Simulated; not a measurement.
Values are calculated unless marked as measured or tabulated.
Kr XIV, configuration [Ne] 3s2 3p5 3d6 (not the ground configuration).

Code: a radial shooting solver on a logarithmic mesh with Libxc functionals. Model: scalar-relativistic Kohn-Sham, BLYP, spin-polarised, spherical densities, finite nucleus; open shells are filled with parallel spins first; Fermi nuclear charge, rms radius 4.1884 fm.

Energy parts (hartree):
| part | energy |
|---|---|
| total | -2711.00925 |
| kinetic | 2775.22389 |
| electron-nucleus | -6221.96990 |
| Hartree | 820.84792 |
| exchange-correlation | -85.11115 |

Orbitals (lengths in bohr, moments of r in powers of bohr):
orbital  occ.  eigenvalue (hartree)  <1/r>
1s up       1             -534.5772  36.76
1s down     1             -534.5393  36.77
2s up       1             -82.53988  8.176
2s down     1             -82.29721  8.191
2p up       3             -74.64730  7.996
2p down     3             -74.44552  8.009
3s up       1             -22.18670  2.884
3s down     1             -21.77455  2.863
3p up       3             -19.63606  2.762
3p down     2             -19.22253  2.740
3d up       5             -15.54721  2.571
3d down     1             -15.11241  2.553

The highest occupied level is 3d down at -411.23 eV. The electron density at the nucleus is 5.02e+04 e/bohr^3 (large components only).

The run behind this took 0.16 s on one thread (processor not recorded).
